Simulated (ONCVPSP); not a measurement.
# BLYP ONCV dataset for antimony, scalar-relativistic all-electron reference.

- Element: antimony (Sb)
- Generator: ONCVPSP 4.0.1
- Type: optimised norm-conserving Vanderbilt (ONCV)
- Functional: BLYP
- Relativity: scalar-relativistic
- Frozen core: [Kr]
- Valence charge: 15
- Reference configuration: 4d10 5s2 5p2 (charge +1)
- Partial waves: 5s: rc 2.05 bohr, ncon 4, nbas 8, qcut 3.8 1/bohr, 2 projectors, debl 4 Ha; 5p: rc 1.85 bohr, ncon 5, nbas 10, qcut 5.3 1/bohr, 3 projectors, debl 1.9 Ha; 4d: rc 1.35 bohr, ncon 4, nbas 9, qcut 13.8 1/bohr, 2 projectors, debl 0.6 Ha
- Local potential: polynomial inside 0.90 bohr (lpopt 1, dvloc0 0 Ha)
- Core correction: none

All-electron outer shells of the reference configuration (BLYP, scalar-relativistic, ld1.x):

| shell | level (eV) | outermost node (bohr) | outermost maximum (bohr) |
| --- | --- | --- | --- |
| 4s | -157.07 | 0.39 | 0.73 |
| 4p | -110.02 | 0.39 | 0.76 |
| 4d | -41.77 | 0.38 | 0.84 |
| 5s | -20.56 | 0.95 | 1.88 |
| 5p | -11.90 | 1.04 | 2.24 |

Is a potential produced?

No. ONCVPSP 4.0.1 stopped with "ERROR pspot: first pseudo wave function has node, program will stop": the optimised pseudo-wave of the first projector has a node, so the radial equation cannot be inverted for a potential. It happened in the s channel.

The ONCVPSP run behind this lasted 0.38 s of wall time on one thread (processor not recorded).
